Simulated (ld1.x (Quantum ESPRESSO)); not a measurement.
Transferability test, TM potential for titanium

| Property | Result |
| --- | --- |
| Element | Ti (Z = 22) |
| Generator | ld1.x (Quantum ESPRESSO) 7.5 |
| Type | norm-conserving Troullier–Martins (Kleinman–Bylander form) |
| Functional | PBE |
| Relativity | fully relativistic |
| Frozen core | [Ne] |
| Valence charge | 12 |
| Reference configuration | 3s2 3p6 3d2 4s1.5 4p0 (charge +0.5) |
| Partial waves | 3s (bound): rc 1.86 bohr; 3p (bound): rc 1.70 bohr; 3d (bound): rc 1.48 bohr |
| Local potential | the d channel |
| Core correction | a·sin(br)/r model core, default radius (core density twice the valence density) |

Open shells are filled in proportion to 2j + 1 (rel_dist='average').

Occupied shells without a wave of their own: 4s. They enter only through the test configuration that unscreens the potential, and ld1.x also counts them in the model core charge.

Energies are relative to the spin-unpolarised reference configuration 3s2 3p6 3d2 4s1.5 4p0; without spin polarisation the order of configurations can differ from experiment. The d channel is local and has no spin–orbit splitting in the pseudo-atom.

ld1.x takes every shell without a wave as core, so the model core holds the 4s electrons as well and exchange and correlation see them twice. This cancels in the reference configuration, but the file is broken for other ones, and its errors say nothing about a proper core correction.

```json
{"valence configuration": "3s2 3p6 3d2 4s2 4p0", "charge": "0", "ΔE all-electron (eV)": "-2.937", "error AE − PS (meV)": "+383"}
{"valence configuration": "3s2 3p6 3d2 4s1 4p0", "charge": "+1", "ΔE all-electron (eV)": "4.410", "error AE − PS (meV)": "-618"}
{"valence configuration": "3s2 3p6 3d2 4s0 4p0", "charge": "+2", "ΔE all-electron (eV)": "17.982", "error AE − PS (meV)": "-2868"}
{"valence configuration": "3s2 3p6 3d2 4s0 4p1", "charge": "+1", "ΔE all-electron (eV)": "8.186", "error AE − PS (meV)": "-2109"}
{"valence configuration": "3s2 3p6 3d2 4s0 4p2", "charge": "0", "ΔE all-electron (eV)": "3.350", "error AE − PS (meV)": "-1869"}
{"valence configuration": "3s1 3p6 3d2 4s2 4p0", "charge": "+1", "ΔE all-electron (eV)": "66.717", "error AE − PS (meV)": "+1290"}
{"valence configuration": "3s2 3p6 3d0 4s0 4p0", "charge": "+4", "ΔE all-electron (eV)": "88.215", "error AE − PS (meV)": "-6730"}
```

Levels in the configuration 3s2 3p6 3d2 4s2 4p0:

```
   level  all-electron (eV)  pseudo (eV)
3s j=1/2            -62.623      -62.217
3p j=1/2            -39.293      -38.920
3p j=3/2            -38.636      -38.264
3d j=3/2             -4.287       -3.933
3d j=5/2             -4.241       -3.933
4s j=1/2             -4.466       -5.035
```

These tests converged, but a pseudo level misses the all-electron one widely, so the file describes the atom poorly there or has found another state: 3s2 3p6 3d2 4s0 4p0: empty 4s by 3.2 eV (a node warning on the way); 3s2 3p6 3d2 4s0 4p1: empty 4s by 2.2 eV; 3s2 3p6 3d0 4s0 4p0: empty 4s by 10.2 eV.

The potential misses its own reference levels by up to 1.0 eV.

Time and hardware: the calculation behind this took 1.5 s on one thread (processor not recorded).
